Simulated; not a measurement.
Db+, configuration [Rn] 5f14 6d1 7s2 6f1 (not the ground configuration). Calculated with a radial shooting solver on a logarithmic mesh with Libxc functionals: scalar-relativistic Kohn-Sham, PBE, spin-polarised, spherical densities, finite nucleus; open shells are filled with parallel spins first (spin-orbit coupling, left out, can overturn this in heavy ions); Fermi nuclear charge, rms radius 5.96 fm (estimated from 0.836 A^(1/3) + 0.57 fm).

Normalised radial functions P(r) = r R(r), r in bohr:

| r | 6p down | 6d down |
|---|---|---|
| 0.0004769 | 0.0013 | 0.0000 |
| 0.0006727 | 0.0022 | 0.0000 |
| 0.0009488 | 0.0038 | 0.0000 |
| 0.001338 | 0.0064 | 0.0000 |
| 0.001903 | 0.0109 | 0.0001 |
| 0.002684 | 0.0183 | 0.0002 |
| 0.003787 | 0.0304 | 0.0005 |
| 0.005341 | 0.0495 | 0.0012 |
| 0.007534 | 0.0779 | 0.0030 |
| 0.01063 | 0.1168 | 0.0069 |
| 0.01499 | 0.1614 | 0.0156 |
| 0.02132 | 0.1956 | 0.0338 |
| 0.03007 | 0.1822 | 0.0660 |
| 0.04241 | 0.0802 | 0.1136 |
| 0.05983 | -0.1092 | 0.1598 |
| 0.08439 | -0.2629 | 0.1563 |
| 0.119 | -0.1626 | 0.0440 |
| 0.1679 | 0.2017 | -0.1487 |
| 0.2388 | 0.3525 | -0.2219 |
| 0.3368 | -0.1082 | 0.0069 |
| 0.4751 | -0.5377 | 0.3139 |
| 0.6701 | -0.0899 | 0.2443 |
| 0.9453 | 0.7506 | -0.2230 |
| 1.333 | 0.9967 | -0.6568 |
| 1.881 | 0.6232 | -0.7532 |
| 2.674 | 0.2044 | -0.5473 |
| 3.772 | 0.0336 | -0.2603 |
| 5.321 | 0.0022 | -0.0732 |
| 7.506 | 0.0000 | -0.0104 |
| 10.59 | 0.0000 | -0.0005 |
| 14.94 | 0.0000 | 0.0000 |
| 21.07 | 0.0000 | 0.0000 |

6p down: eigenvalue -51.772 eV, 4 radial nodes at r = 0.0497, 0.141, 0.317, 0.695 bohr, <r> = 1.39 bohr, 90 % of the charge inside 2.01 bohr. 6d down (empty): eigenvalue -15.509 eV, 3 radial nodes at r = 0.129, 0.334, 0.817 bohr, <r> = 2.13 bohr, 90 % of the charge inside 3.22 bohr.

Time and hardware: the run behind this took 0.46 s (wall time) on one thread (processor not recorded).
